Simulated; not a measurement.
One change: `BN[SiH2]NC` becomes `CN[SiH2]F`.

PBE0-D4/def2-TZVP geometries, multiplicity 1. Each molecule was computed in one conformer, which needn't be the lowest.

```csv
property,`BN[SiH2]NC`
size of the dipole moment (ωB97M-V/def2-TZVPP) / D,2.46
LUMO energy (B3LYP/def2-TZVPP) / eV,-0.25
LUMO energy (PBE/def2-TZVPP) / eV,-0.98
HOMO–LUMO gap (PBE/def2-TZVPP) / eV,4.68
HOMO–LUMO gap (ωB97M-V/def2-TZVPP) / eV,11.14
HOMO energy (B3LYP/def2-TZVPP) / eV,-6.77
```

**Question.** Give the same properties after the change, and the shifts. (An estimate is asked.)

**Answer.** Computed: 
```
                                          property  `CN[SiH2]F`  shift
size of the dipole moment (ωB97M-V/def2-TZVPP) / D         2.11  -0.35
               LUMO energy (B3LYP/def2-TZVPP) / eV         0.41   0.66
                 LUMO energy (PBE/def2-TZVPP) / eV        -0.13   0.85
               HOMO–LUMO gap (PBE/def2-TZVPP) / eV         5.84   1.16
           HOMO–LUMO gap (ωB97M-V/def2-TZVPP) / eV        11.93   0.79
               HOMO energy (B3LYP/def2-TZVPP) / eV        -7.13  -0.36
```

With PBE0 the HOMO falls by 0.36 eV and the LUMO rises by 0.73 eV, so the gap widens by about 1.09 eV. PBE moves the HOMO by -0.31 eV and ωB97M-V by -0.38 eV. Dipoles are sizes alone; their direction can turn.

B3LYP here is the variant with VWN-RPA as its local correlation; programs differ in this.

Positive LUMOs are unbound, so they and the gaps depend on the basis.

Wall times of runs on species here (10 to 14 atoms): PBE0-D4/def2-TZVPP single point (2 runs), 3.2 to 3.5 s each on 2 to 4 threads; B97M-V/def2-TZVPP single point, 9 s on 2 threads; PBE0-D4/def2-TZVP relaxation (2 runs), 42 to 66 s each on 2 to 4 threads; PBE0-D4/def2-TZVP vibrational analysis, 3.2 min on 2 threads. They ran on AMD EPYC 7R13 or Arm Neoverse V2. The hosts were shared, so the times are rough. The program was a development build.
